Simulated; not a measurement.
Reactions of CH7AlFNSi (`C[N]([SiH3])[AlH][F]`).

Gas-phase electronic energies from the program, PBE0-D4/def2-TZVP geometries. CBS: MP2 limit from def2 TZ/QZ plus the TZ coupled-cluster correction, frozen cores. This one scheme is used for every species. DFT in def2-TZVPP. B3LYP here is the variant with VWN-RPA as its local correlation; programs differ in this. For Ge, Se outer-core shells are correlated without core-valence functions, which leaves a few kJ/mol of doubt a bond. Scalar relativity is left out up to krypton. Each species was taken in one conformer, which may not be the lowest. Close contacts that the SMILES don't draw, and that count in the energies: S···Al 2.56 Å in `[F][AlH][CH2][SiH2]S`.

```
                                                                                 reaction  r2SCAN-D4 (kJ/mol)  B3LYP-D4 (kJ/mol)  B2PLYP (kJ/mol)  CCSD(T)/CBS(def2) (kJ/mol)
        `C[N]([SiH3])[AlH][F]` + `O[SiH2][SiH3]` → `O[SiH2][AlH][F]` + `CN([SiH3])[SiH3]`                  57                 51               53                          51
       `C[N]([SiH3])[AlH][F]` + `CO[Si](O)(O)O` → `CO[Si](O)(O)O[SiH3]` + `C[NH][AlH][F]`                 -61                -67              -66                         -62
`C[N]([SiH3])[AlH][F]` + `O[SiH2]C[SiH2]S` → `[F][AlH][CH2][SiH2]S` + `CN([SiH3])[SiH2]O`                 -20                -14               -9                         -15
                             `C[N]([SiH3])[AlH][F]` + H₂Se → `[F][AlH][SeH]` + `CN[SiH3]`                 -23                -19              -22                         -22
                           `C[N]([SiH3])[AlH][F]` + CH₃SH → `[F][AlH][CH2]S` + `CN[SiH3]`                 105                104              105                         105
                  `C[N]([SiH3])[AlH][F]` + `C#C[SeH]` → `C#C[Se][SiH3]` + `C[NH][AlH][F]`                 -17                -15              -15                         -16
          `C[N]([SiH3])[AlH][F]` + `C#[C][GeH3]` → `C#[C][AlH][F]` + `C[N]([SiH3])[GeH3]`                  48                 46               47                          45
            `C[N]([SiH3])[AlH][F]` + `B[SiH2]CF` → `[BH2][AlH][N](C)[SiH3]` + `FC[SiH2]F`                  72                 68               69                          67
               `C[N]([SiH3])[AlH][F]` + `CO[SiH2]S` → `CO[SiH2]S[SiH3]` + `C[NH][AlH][F]`                 -23                -20              -17                         -20
       `C[N]([SiH3])[AlH][F]` + `CC(=N)[SiH3]` → `C/C([SiH3])=N\[SiH3]` + `C[NH][AlH][F]`                  21                 17               20                          25
```

Largest T1 diagnostic: 0.013, for `C#[C][AlH][F]`.

Wall-clock times of runs on species here (3 to 15 atoms): PBE0-D4/def2-TZVPP single point (27 runs), 0.35 to 20 s each on 2 to 4 threads, plus one NVIDIA H100 GPU for 2 of the runs; r2SCAN-D4/def2-TZVPP single point (27 runs), 0.65 to 14 s each on 2 to 4 threads, plus one NVIDIA H100 GPU for 2 of the runs; PBE0-D4/def2-TZVP relaxation (27 runs), 2.7 s to 3 min each on 2 to 4 threads, plus one NVIDIA H100 GPU for 3 of the runs; PBE0-D4/def2-TZVP vibrational analysis (20 runs), 4.5 s to 9.5 min each on 2 to 4 threads, plus one NVIDIA H100 GPU for one of the runs. They ran on various AMD EPYC, Arm Neoverse and Intel Xeon processors (where recorded). Some hosts and some GPUs were shared with other jobs. The program was a development build.
